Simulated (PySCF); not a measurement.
Isomers of C6H11FO2Si.

All values: PBE0/pcSseg-1 (PySCF) at GFN2-xTB geometries, gas phase, one conformer each.

**Question.** Rank by HOMO–LUMO gap, lowest first.
A. `[CH3:1][C@:2]1([SiH2:3][F:4])[CH2:5][C@H:6]([O:7][CH:8]=[O:9])[CH2:10]1` with C1–C2–Si3–F4 179°, C5–C6–O7–C8 119°, C6–O7–C8–O9 0°, C1–C2–C5–C6 -128°, C2–C5–C6–O7 129°, C5–C6–C10–C2 -12°, C1–C2–C10–C6 128°
B. `[CH3:1]/[C:2](=[CH:3]\[F:4])[C@H:5]1[CH2:6][CH2:7][O:8][SiH2:9][O:10]1` with C1–C2–C5–C6 71°, C2–C5–C6–C7 179°, C5–C6–C7–O8 -62°, C6–C7–O8–Si9 37°, C7–O8–Si9–O10 -8°
C. `[CH3:1][CH2:2][CH2:3][C:4]1=[C:5]([O:6][SiH2:7][OH:8])[C@H:9]1[F:10]` with C1–C2–C3–C4 67°, C2–C3–C4–C5 -140°, C4–C5–O6–Si7 172°, C5–O6–Si7–O8 175°, O6–Si7–O8–H 34°
D. `[CH2:1]=[C:2]([CH3:3])[SiH2:4][C@@H:5]([F:6])[C:7](=[O:8])[O:9][CH3:10]` with C1–C2–Si4–C5 8°, C2–Si4–C5–F6 -58°, Si4–C5–C7–O8 67°, C5–C7–O9–C10 177°
E. `[CH2:1]=[C:2]1[C@@H:3]([O:4][CH2:5][CH3:6])[C@H:7]1[O:8][SiH2:9][F:10]` with C2–C3–O4–C5 -93°, C3–O4–C5–C6 64°, C3–C7–O8–Si9 12°, C7–O8–Si9–F10 170°
F. `[CH3:1][CH2:2]/[C:3]([SiH3:4])=[C:5](/[O:6][CH3:7])[C:8](=[O:9])[F:10]` with C1–C2–C3–Si4 -68°, C3–C5–O6–C7 -125°, C3–C5–C8–O9 17°

**Answer.** F (5.46 eV), E (6.73 eV), D (7.38 eV), B (7.59 eV), C (7.77 eV), A (8.37 eV).

**Question.** Rank by the lowest IAO charge on any atom, lowest value first.
A. `[CH3:1][C@:2]1([SiH2:3][F:4])[CH2:5][C@H:6]([O:7][CH:8]=[O:9])[CH2:10]1` with C1–C2–Si3–F4 179°, C5–C6–O7–C8 119°, C6–O7–C8–O9 0°, C1–C2–C5–C6 -128°, C2–C5–C6–O7 129°, C5–C6–C10–C2 -12°, C1–C2–C10–C6 128°
B. `[CH3:1][O:2][Si@@H:3]([F:4])[C@@H:5]1[CH2:6][C@H:7]1[CH2:8][CH:9]=[O:10]` with C1–O2–Si3–F4 59°, O2–Si3–C5–C6 -128°, C6–C7–C8–C9 153°, C7–C8–C9–O10 2°
C. `[CH2:1]=[CH:2][C@@:3]1([CH3:4])[O:5][SiH2:6][O:7][CH2:8][C@H:9]1[F:10]` with C1–C2–C3–C4 -112°, C2–C3–O5–Si6 88°, C3–O5–Si6–O7 7°, O5–Si6–O7–C8 -7°, Si6–O7–C8–C9 34°
D. `[CH3:1][C:2](=[O:3])[O:4][Si@@H:5]([F:6])[CH:7]1[CH2:8][CH2:9][CH2:10]1` with C1–C2–O4–Si5 179°, C2–O4–Si5–F6 -178°, O4–Si5–C7–C8 -62°, Si5–C7–C8–C9 -133°, C7–C8–C9–C10 12°, C8–C9–C10–C7 -12°, Si5–C7–C10–C9 133°
E. `[CH2:1]=[C:2]1[C@@H:3]([O:4][CH2:5][CH3:6])[C@H:7]1[O:8][SiH2:9][F:10]` with C2–C3–O4–C5 -93°, C3–O4–C5–C6 64°, C3–C7–O8–Si9 12°, C7–O8–Si9–F10 170°
F. `[CH3:1][CH2:2][CH2:3][C:4]1=[C:5]([O:6][SiH2:7][OH:8])[C@H:9]1[F:10]` with C1–C2–C3–C4 67°, C2–C3–C4–C5 -140°, C4–C5–O6–Si7 172°, C5–O6–Si7–O8 175°, O6–Si7–O8–H 34°

**Answer.** F (-0.792 e), C (-0.651 e), B (-0.635 e), E (-0.609 e), D (-0.591 e), A (-0.543 e).

**Question.** Rank by dipole moment, highest first.
A. `[CH2:1]=[CH:2][O:3][Si:4]1([F:5])[CH2:6][CH2:7][O:8][CH2:9][CH2:10]1` with C1–C2–O3–Si4 0°, C2–O3–Si4–F5 -55°, O3–Si4–C6–C7 155°, Si4–C6–C7–O8 -52°, C6–C7–O8–C9 75°, C7–O8–C9–C10 -76°
B. `[CH2:1]=[C:2]1[C@@H:3]([O:4][CH2:5][CH3:6])[C@H:7]1[O:8][SiH2:9][F:10]` with C2–C3–O4–C5 -93°, C3–O4–C5–C6 64°, C3–C7–O8–Si9 12°, C7–O8–Si9–F10 170°
C. `[CH3:1][O:2][CH2:3][C:4]1=[C:5]([F:6])[Si@H:7]([O:8][CH3:9])[CH2:10]1` with C1–O2–C3–C4 -177°, O2–C3–C4–C5 -140°, C5–Si7–O8–C9 92°
D. `[CH2:1]=[C:2]([CH3:3])[SiH2:4][C@@H:5]([F:6])[C:7](=[O:8])[O:9][CH3:10]` with C1–C2–Si4–C5 8°, C2–Si4–C5–F6 -58°, Si4–C5–C7–O8 67°, C5–C7–O9–C10 177°
E. `[CH2:1]=[CH:2][C@@:3]1([CH3:4])[O:5][SiH2:6][O:7][CH2:8][C@H:9]1[F:10]` with C1–C2–C3–C4 -112°, C2–C3–O5–Si6 88°, C3–O5–Si6–O7 7°, O5–Si6–O7–C8 -7°, Si6–O7–C8–C9 34°
F. `[CH3:1][CH2:2][CH2:3][C:4]1=[C:5]([O:6][SiH2:7][OH:8])[C@H:9]1[F:10]` with C1–C2–C3–C4 67°, C2–C3–C4–C5 -140°, C4–C5–O6–Si7 172°, C5–O6–Si7–O8 175°, O6–Si7–O8–H 34°

**Answer.** B (5.14 D), F (1.99 D), D (1.44 D), C (0.99 D), A (0.73 D), E (0.47 D).

All values together:

| SMILES | μ (D) | HOMO (eV) | LUMO (eV) | lowest IAO charge (e) | highest IAO charge (e) | lowest Hirshfeld charge (e) | highest Hirshfeld charge (e) |
| --- | --- | --- | --- | --- | --- | --- | --- |
| C=C1[C@@H](OCC)[C@H]1O[SiH2]F | 5.14 | -7.54 | -0.81 | -0.609 (O) | +1.271 (Si) | -0.226 (F) | +0.425 (Si) |
| CCCC1=C(O[SiH2]O)[C@H]1F | 1.99 | -7.17 | 0.60 | -0.792 (O) | +1.244 (Si) | -0.307 (O) | +0.477 (Si) |
| CC(=O)O[Si@@H](F)C1CCC1 | 1.01 | -8.12 | 0.02 | -0.591 (O) | +1.385 (Si) | -0.258 (O) | +0.486 (Si) |
| CO[Si@@H](F)[C@@H]1C[C@H]1CC=O | 2.11 | -7.47 | -0.63 | -0.635 (O) | +1.397 (Si) | -0.225 (O) | +0.482 (Si) |
| C/C(=C\F)[C@H]1CCO[SiH2]O1 | 2.17 | -7.02 | 0.57 | -0.657 (O) | +1.218 (Si) | -0.239 (O) | +0.459 (Si) |
| C=CO[Si]1(F)CCOCC1 | 0.73 | -7.22 | 0.39 | -0.607 (C) | +1.490 (Si) | -0.211 (F) | +0.505 (Si) |
| COCC1=C(F)[Si@H](OC)C1 | 0.99 | -6.96 | 0.01 | -0.625 (O) | +1.113 (Si) | -0.221 (O) | +0.419 (Si) |
| F[C@@H]1C[C@H]1CO[C@@H]1OC[SiH2]1 | 2.54 | -7.64 | -0.17 | -0.412 (O) | +0.718 (Si) | -0.161 (O) | +0.351 (Si) |
| C[C@]1([SiH2]F)C[C@H](OC=O)C1 | 3.90 | -8.12 | 0.25 | -0.543 (F) | +1.076 (Si) | -0.256 (O) | +0.424 (Si) |
| C=C[C@@]1(C)O[SiH2]OC[C@H]1F | 0.47 | -7.74 | 0.05 | -0.651 (O) | +1.209 (Si) | -0.232 (O) | +0.454 (Si) |
| C=C(C)[SiH2][C@@H](F)C(=O)OC | 1.44 | -7.67 | -0.29 | -0.479 (O) | +0.751 (Si) | -0.261 (O) | +0.334 (Si) |
| CC/C([SiH3])=C(/OC)C(=O)F | 2.36 | -7.57 | -2.11 | -0.409 (C) | +0.600 (Si) | -0.207 (O) | +0.296 (Si) |

Conformers: `[CH2:1]=[C:2]1[C@@H:3]([O:4][CH2:5][CH3:6])[C@H:7]1[O:8][SiH2:9][F:10]` with C2–C3–O4–C5 -93°, C3–O4–C5–C6 64°, C3–C7–O8–Si9 12°, C7–O8–Si9–F10 170°; `[CH3:1][CH2:2][CH2:3][C:4]1=[C:5]([O:6][SiH2:7][OH:8])[C@H:9]1[F:10]` with C1–C2–C3–C4 67°, C2–C3–C4–C5 -140°, C4–C5–O6–Si7 172°, C5–O6–Si7–O8 175°, O6–Si7–O8–H 34°; `[CH3:1][C:2](=[O:3])[O:4][Si@@H:5]([F:6])[CH:7]1[CH2:8][CH2:9][CH2:10]1` with C1–C2–O4–Si5 179°, C2–O4–Si5–F6 -178°, O4–Si5–C7–C8 -62°, Si5–C7–C8–C9 -133°, C7–C8–C9–C10 12°, C8–C9–C10–C7 -12°, Si5–C7–C10–C9 133°; `[CH3:1][O:2][Si@@H:3]([F:4])[C@@H:5]1[CH2:6][C@H:7]1[CH2:8][CH:9]=[O:10]` with C1–O2–Si3–F4 59°, O2–Si3–C5–C6 -128°, C6–C7–C8–C9 153°, C7–C8–C9–O10 2°; `[CH3:1]/[C:2](=[CH:3]\[F:4])[C@H:5]1[CH2:6][CH2:7][O:8][SiH2:9][O:10]1` with C1–C2–C5–C6 71°, C2–C5–C6–C7 179°, C5–C6–C7–O8 -62°, C6–C7–O8–Si9 37°, C7–O8–Si9–O10 -8°; `[CH2:1]=[CH:2][O:3][Si:4]1([F:5])[CH2:6][CH2:7][O:8][CH2:9][CH2:10]1` with C1–C2–O3–Si4 0°, C2–O3–Si4–F5 -55°, O3–Si4–C6–C7 155°, Si4–C6–C7–O8 -52°, C6–C7–O8–C9 75°, C7–O8–C9–C10 -76°; `[CH3:1][O:2][CH2:3][C:4]1=[C:5]([F:6])[Si@H:7]([O:8][CH3:9])[CH2:10]1` with C1–O2–C3–C4 -177°, O2–C3–C4–C5 -140°, C5–Si7–O8–C9 92°; `[F:1][C@@H:2]1[CH2:3][C@H:4]1[CH2:5][O:6][C@@H:7]1[O:8][CH2:9][SiH2:10]1` with C3–C4–C5–O6 -85°, C4–C5–O6–C7 176°, C5–O6–C7–O8 -64°, F1–C2–C3–C4 -108°, C2–C3–C4–C5 -109°, O6–C7–O8–C9 -96°, C7–O8–C9–Si10 -13°; `[CH3:1][C@:2]1([SiH2:3][F:4])[CH2:5][C@H:6]([O:7][CH:8]=[O:9])[CH2:10]1` with C1–C2–Si3–F4 179°, C5–C6–O7–C8 119°, C6–O7–C8–O9 0°, C1–C2–C5–C6 -128°, C2–C5–C6–O7 129°, C5–C6–C10–C2 -12°, C1–C2–C10–C6 128°; `[CH2:1]=[CH:2][C@@:3]1([CH3:4])[O:5][SiH2:6][O:7][CH2:8][C@H:9]1[F:10]` with C1–C2–C3–C4 -112°, C2–C3–O5–Si6 88°, C3–O5–Si6–O7 7°, O5–Si6–O7–C8 -7°, Si6–O7–C8–C9 34°; `[CH2:1]=[C:2]([CH3:3])[SiH2:4][C@@H:5]([F:6])[C:7](=[O:8])[O:9][CH3:10]` with C1–C2–Si4–C5 8°, C2–Si4–C5–F6 -58°, Si4–C5–C7–O8 67°, C5–C7–O9–C10 177°; `[CH3:1][CH2:2]/[C:3]([SiH3:4])=[C:5](/[O:6][CH3:7])[C:8](=[O:9])[F:10]` with C1–C2–C3–Si4 -68°, C3–C5–O6–C7 -125°, C3–C5–C8–O9 17°.

Time and hardware: 12 timed runs behind this (PBE0/pcSseg-1 NMR shielding; inputs of 21 atoms) took 53 s to 3.1 min of wall time each (median 94 s), on one thread of Arm Neoverse N1 or Arm Neoverse V1 (where recorded). Some hosts were shared with other jobs, which can slow a run.
